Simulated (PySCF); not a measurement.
Bonding in Sn(NCO)H3

Sn(NCO)H3, CH3NOSn.
Geometry (PBE0-D3(BJ)/def2-SVP, Å), atoms numbered from 1 in this order:
```xyz
7
CH3NOSn angstrom
Sn    -0.004   -0.002   -1.176
N     -0.009    0.020    0.843
C      0.006    0.006    2.039
O      0.017   -0.005    3.212
H      1.638   -0.003   -1.639
H     -0.827    1.414   -1.654
H     -0.821   -1.430   -1.626
```

Bond orders from the PBE0/pcSseg-1 (def2-TZVP on Sn) density (PySCF). Geometry: PBE0-D3(BJ)/def2-SVP; no solvent, vibrations or thermal averaging. Atoms past krypton carry effective core potentials; spin–orbit coupling is left out.

Problem. Give the Mayer order of every bond, beside its length.

Solution. 
| bond | length (Å) | Mayer order |
| --- | --- | --- |
| Sn1–N2 | 2.020 | 0.737 |
| Sn1–H5 | 1.706 | 0.927 |
| Sn1–H6 | 1.706 | 0.928 |
| Sn1–H7 | 1.706 | 0.927 |
| N2–C3 | 1.196 | 2.032 |
| C3–O4 | 1.173 | 2.001 |

Problem. Sum the orders of all bonds at each heavy atom with more than one neighbour.

Solution. Sn1 3.519, N2 2.769, C3 4.033. Orders between atoms that aren't bonded are not in these sums.

Mayer orders depend on the basis set.

The PBE0/pcSseg-1 Sn:def2-TZVP NMR shielding run behind this (7 atoms in its input) took 6.4 s (wall time) on one thread (processor not recorded).
